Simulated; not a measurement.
Reactions of `[CH3][Al]([CH3])[OH]`.

Program: an electronic-structure code. Geometries: PBE0-D4/def2-TZVP. ΔE: electronic, gas phase. CBS: MP2 limit from def2 TZ/QZ plus the TZ coupled-cluster correction, frozen cores. This one scheme is used for every species, atoms too. DFT in def2-TZVPP. No spin–orbit coupling; open shells (•) take unrestricted orbitals. Spin–orbit coupling would lower the free atoms: a little for Al, C, O. For Br outer-core shells are correlated without core-valence functions, so the limit isn't a true one: a few kJ/mol of doubt a bond, and 10 to 20 or more in all where bonds break to atoms. Scalar relativity is left out up to krypton. Each species was taken in one conformer, which may not be the lowest.

```tsv
reaction	CCSD(T)/CBS(def2) (kJ/mol)
`[CH3][Al]([CH3])[OH]` → `CO[CH2][AlH2]`	351
`[CH3][Al]([CH3])[OH]` + `[SiH3][CH]1[NH][AlH]1` → `[CH3][AlH][OH]` + `C[N]1[AlH][CH]1[SiH3]`	65
`[CH3][Al]([CH3])[OH]` → `[CH2]` (triplet) + `[CH3][AlH][OH]`	?
`[CH3][Al]([CH3])[OH]` + ethylene → `C=[CH][Al]([CH3])[CH3]` + H₂O	135
`[CH3][Al]([CH3])[OH]` → Al• + 2 C• + 7 H• + O•	4094
`[CH3][Al]([CH3])[OH]` → `[CH2][Al]([CH3])[OH]`• + H•	?
`[CH3][Al]([CH3])[OH]` + NH₃ → `[CH3][Al]([NH2])[OH]` + CH₄	?
`[CH3][Al]([CH3])[OH]` + HBr → `[CH3][Al]([OH])[Br]` + CH₄	-180
`[CH3][Al]([CH3])[OH]` + H₂ → `[CH3][AlH][OH]` + CH₄	-23
`[CH3][Al]([CH3])[OH]` + `O[B-]1(O)OC=CC=[O+]1` → `[CH3][Al]([CH3])[O]B(O)O` + `O=C/C=C\O`	-45
```

Q: Fill in the missing values. (Best estimate.)

A: the program gave: `[CH3][Al]([CH3])[OH]` → `[CH2]` (triplet) + `[CH3][AlH][OH]`: +479.6 kJ/mol; `[CH3][Al]([CH3])[OH]` → `[CH2][Al]([CH3])[OH]`• + H•: +442.1 kJ/mol; `[CH3][Al]([CH3])[OH]` + NH₃ → `[CH3][Al]([NH2])[OH]` + CH₄: -97.1 kJ/mol.

Largest T1 diagnostic: 0.018, for `O=C/C=C\O`.

Wall times of runs on species here (2 to 15 atoms): PBE0-D4/def2-TZVPP single point (19 runs), 0.05 to 6.5 s each on 2 to 4 threads, plus one NVIDIA H100 GPU for 2 of the runs; PBE0-D4/def2-TZVP vibrational analysis (17 runs), 0.15 s to 4.7 min each on 2 to 4 threads. They ran on various AMD EPYC, Arm Neoverse and Intel Xeon processors (where recorded). Some hosts and some GPUs were shared, and the program was a development build.
